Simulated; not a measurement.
Reactions of `[NH2][Zn][OH]`.

Gas-phase electronic energies from the program, PBE0-D4/def2-TZVP geometries. CBS: MP2 limit from def2 TZ/QZ plus the TZ coupled-cluster correction, frozen cores. This one scheme is used for every species, atoms too. Open shells (•) are unrestricted, without spin–orbit coupling. Spin–orbit coupling would lower the free atoms: a little for O. Bonds to Zn are less sure, by a few kJ/mol each and by 10 to 20 or more in all where they break to atoms, as the def2 sets lack core-valence functions. Scalar relativity is left out up to krypton. One conformer a species, not always the lowest.

Problem. Order these by ΔE at CCSD(T)/CBS, lowest first. (Estimate.)
A. `[NH2][Zn][OH]` + CH₃OH → `C[O][Zn][NH2]` + H₂O
B. `[NH2][Zn][OH]` → 3 H• + N• + O• + Zn (atom)
C. `[NH2][Zn][OH]` + `OCF` → `[NH2][Zn][O]CF` + H₂O
D. `[NH2][Zn][OH]` + `CNBS` → `[OH][Zn][SH]` + `CNBN`

Solution. D (-24.1 kcal/mol), C (-4.1 kcal/mol), A (+1.9 kcal/mol), B (+423.3 kcal/mol).

Largest T1 diagnostic: 0.017, for Zn (atom).

Wall times of runs on species here: PBE0-D4/def2-TZVP vibrational analysis (9 runs), 0.8 s to 2.6 min each. They ran on 2 to 4 threads of various AMD EPYC and Arm Neoverse processors (where recorded), plus one NVIDIA H100 GPU for one of the runs. Some shared hosts and GPUs; development build.
